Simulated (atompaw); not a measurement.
radium: PAW (atompaw) pseudisation with PBE, scalar-relativistic reference atom.

```
Element                 : Ra (Z = 88)
Generator               : atompaw 4.2.0.5
Type                    : PAW
Functional              : PBE
Relativity              : scalar-relativistic
Frozen core             : [Rn]
Valence charge          : 2
Reference configuration : 6d0 7s0.5 7p0 (charge +1.5)
Partial waves           : 7s (bound): rc 3.00 bohr; 7s channel at 0.3 Ry: rc 3.00 bohr; 7p (bound, empty): rc 3.00 bohr; 7p channel at 0.45 Ry: rc 3.00 bohr; 6d (bound, empty): rc 3.00 bohr; 6d channel at 2.05 Ry: rc 3.00 bohr
Local potential         : bessel scheme, radius 2.10 bohr
Core correction         : smooth core density matched at 1.55 bohr
Augmentation charge     : sinc compensation charge, radius 3.00 bohr; PAW radius 3.00 bohr; waves and projectors: custom polynom vanderbiltortho
```

All-electron outer shells of the reference configuration (PBE, scalar-relativistic, ld1.x):

```csv
shell,level (eV),outermost node (bohr),outermost maximum (bohr)
6p,-25.34,0.98,1.84
7s,-10.13,1.98,3.71
6d,-8.83,1.22,2.75
7p,-6.70,2.48,4.82
```

Calculated quality:

| Item | Value |
| --- | --- |
| Cutoffs needed | 6 Ry and 6 Ry (the cutoffs (Ry, on a coarse ladder) from which the occupation-weighted sum of valence levels, in a spherical-Bessel basis at the reference potential, stays within 10 and 1 mRy of its value at 400 Ry) |
| Ghost test | ghost states, extra bound levels that the all-electron valence spectrum of the same l lacks: s at -45.6 eV, p at -25.4 eV; a true bound ghost makes a file unfit for plane-wave use (spherical-Bessel basis up to 400 Ry, 20 bohr box) |
| Lowest eigenvalue of the overlap operator | 0.58 (s channel) |
| Overlap eigenvalues printed by atompaw (projector basis) | 0.651, 0.869, 2.04, 21.2, 101, 210 |
| Share of each valence orbital outside the PAW sphere | 7s 83 %, 7p 93 %, 6d 56 % |

Generation and tests took about 5 s on one core of a shared server CPU.
